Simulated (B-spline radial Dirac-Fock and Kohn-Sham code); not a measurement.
## Am⁷⁸⁺: scattering cross sections and density moments

System: the Am⁷⁸⁺ ion, configuration 1s2 2s2 2p6 3s2 3p5.

Method: Dirac-Fock orbitals of the configuration average with a finite nucleus. Computed with a radial finite-basis atomic code.

- Sum of ⟨r⟩: 1.365 bohr
- Sum of ⟨r²⟩: 0.1703 bohr²
- Sum of ⟨1/r⟩: 569.59 per bohr
- Langevin diamagnetic susceptibility: -0.135 × 10⁻⁶ cm³/mol
- Lamb shielding (α²/3)Σ⟨1/r⟩: 10110 ppm

Coherent scattering is the Thomson cross section weighted by f₀², without anomalous dispersion; incoherent scattering is Klein-Nishina weighted by S. The Lamb formula is the non-relativistic shielding expression. Electron correlation is left out. A dash stands where the photon energy is too low for the approximation behind that column; near and below the binding energies the other columns are rough too.

```tsv
hν (keV)	coherent (b)	incoherent (b)	incoherent per electron (b)
1	192.2	–	–
2	191.9	–	–
20	161.0	–	–
30	133.9	–	–
50	89.03	–	–
200	15.02	5.007	0.295
500	3.243	4.367	0.257
1000	0.9030	3.411	0.201
```

Incoherent scattering overtakes coherent scattering between 200 and 500 keV.
